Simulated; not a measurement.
The O4–H5 bond of H5InO2 (SMILES O.[OH][InH2]) is stretched (multiplicity 1, the rest rigid).
Geometry at rest (charge 0, multiplicity 1):
```json
[
 {"atom": "In", "x (Å)": "0.4201", "y (Å)": "-0.2189", "z (Å)": "-0.1392"},
 {"atom": "H", "x (Å)": "0.7427", "y (Å)": "-1.6827", "z (Å)": "0.6963"},
 {"atom": "H", "x (Å)": "1.3773", "y (Å)": "0.9660", "z (Å)": "-0.9266"},
 {"atom": "O", "x (Å)": "-1.5639", "y (Å)": "-0.0458", "z (Å)": "-0.7180"},
 {"atom": "H", "x (Å)": "-2.0730", "y (Å)": "-0.8612", "z (Å)": "-0.7017"},
 {"atom": "O", "x (Å)": "-0.7531", "y (Å)": "1.1936", "z (Å)": "1.4167"},
 {"atom": "H", "x (Å)": "-1.4861", "y (Å)": "0.9747", "z (Å)": "0.7855"},
 {"atom": "H", "x (Å)": "-0.6080", "y (Å)": "2.1458", "z (Å)": "1.3756"}
]
```

Frozen-core correlation. Filled d and f shells under p-block atoms count as core.

Codes used: the program with Gaussian orbitals.  In def2 rows elements past Kr take small-core potentials, without spin–orbit coupling.

Energies above the point at 0.961 Å (the B3LYP-D3(BJ) bond length), FIC-MRCISD+Q on CASSCF(4,3)/def2-SVP (kcal/mol): 7.43 at 0.865 Å; 4.45 at 1.058 Å; 114.61 at 3.076 Å.

Task: Take the last value as the depth D of a Morse curve D(1 − e^(−a(R − R₀)))², fit a and R₀ to the two near points, and test it at 1.298 and 1.682 Å.

Result: 
With D = 114.6, both near points (counted from the curve's value at 0.961 Å) are met by a = 2.32 Å⁻¹ and R₀ = 0.963 Å, so k = 2Da² = 1238 kcal/(mol Å²). The curve then gives 33.5 and 75.6 kcal/mol; the level itself gives 34.3 and 80.2, so Morse is off by -0.8 and -4.6.

Doubts at one or more of the structures used: active orbitals that take no part (FIC-MRCISD+Q on CASSCF(4,3)/def2-SVP).
